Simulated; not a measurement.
The numbers below are computed, except where a source is named.
Species: Gd+. Configuration: [Xe] 4f7 6s2 (not the ground configuration). Level of theory: non-relativistic Kohn-Sham, PBEsol, spin-polarised, spherical densities, point nucleus; open shells are filled with parallel spins first (spin-orbit coupling, left out, can overturn this in heavy ions); relativity is left out, which matters for an element this heavy (a radial shooting solver on a logarithmic mesh with Libxc functionals).

Unscreened Slater integrals over Kohn-Sham orbitals (cm^-1). They are taken over the spin-up orbitals. Empty in this configuration: 5d.

\begin{tabular}{lr}
integral & value \\ \hline
F0(6s,6s) & 53577 \\
F0(6s,4f) & 69842 \\
G3(6s,4f) & 2264.3 \\
F0(6s,5p) & 66301 \\
G1(6s,5p) & 4725.8 \\
F0(6s,5s) & 67063 \\
G0(6s,5s) & 2902.5 \\
F0(6s,5d) & 62420 \\
G2(6s,5d) & 15550 \\
F0(4f,4f) & 251290 \\
F2(4f,4f) & 119420 \\
F4(4f,4f) & 74913 \\
F6(4f,4f) & 53890 \\
F0(4f,5p) & 152800 \\
F2(4f,5p) & 50921 \\
G2(4f,5p) & 24661 \\
G4(4f,5p) & 19430 \\
F0(4f,5s) & 166380 \\
G3(4f,5s) & 27076 \\
F0(4f,5d) & 111810 \\
F2(4f,5d) & 27114 \\
F4(4f,5d) & 13091 \\
G1(4f,5d) & 12078 \\
G3(4f,5d) & 9945.3 \\
G5(4f,5d) & 7615.1 \\
F0(5p,5p) & 126160 \\
F2(5p,5p) & 68071 \\
F0(5p,5s) & 132670 \\
G1(5p,5s) & 91033 \\
F0(5p,5d) & 100620 \\
F2(5p,5d) & 48405 \\
G1(5p,5d) & 57314 \\
G3(5p,5d) & 35244 \\
F0(5s,5s) & 140530 \\
F0(5s,5d) & 103620 \\
G2(5s,5d) & 39019 \\
F0(5d,5d) & 86379 \\
F2(5d,5d) & 44315 \\
F4(5d,5d) & 29046 \\
\end{tabular}

Derived for the open shells (J is the average intra-shell exchange parameter used in DFT+U). 4f: F4/F2 = 0.627, F6/F2 = 0.451, J = (286 F2 + 195 F4 + 250 F6)/6435 = 9671 cm^-1.

Timing: the run behind this took 0.3 s of wall time on one thread (processor not recorded).
